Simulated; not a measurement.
Results at the PBE0-D4/def2-TZVP geometry: LUMO energy (PBE0/def2-TZVPP) -0.02 eV; LUMO energy (B3LYP/def2-TZVPP) -0.25 eV; HOMO–LUMO gap (PBE/def2-TZVPP) 4.98 eV.

Each molecule was computed in one conformer, which needn't be the lowest.

(1) Which molecule gave them?
A. `C[Si@H](N)[Si@@H](N)F`
B. `C=C[SiH2][GeH3]`
C. `O[SiH](O)[SiH2]Cl`
D. `O[SiH2]S[SiH3]`

Answers

(1) A. The others give `C=C[SiH2][GeH3]`: -0.66, -0.88, 4.92; `O[SiH](O)[SiH2]Cl`: -0.64, -0.83, 5.02; `O[SiH2]S[SiH3]`: -0.02, -0.25, 5.55.

B3LYP here is the variant with VWN-RPA as its local correlation; programs differ in this.

Wall-clock times of runs on species here: PBE0-D4/def2-TZVP relaxation (4 runs), 27 s to 2.4 min each. They ran on 2 to 4 threads of AMD EPYC 7R13 or Arm Neoverse V1 (where recorded), plus one NVIDIA H100 GPU for 2 of the runs. Some shared hosts and GPUs; development build.
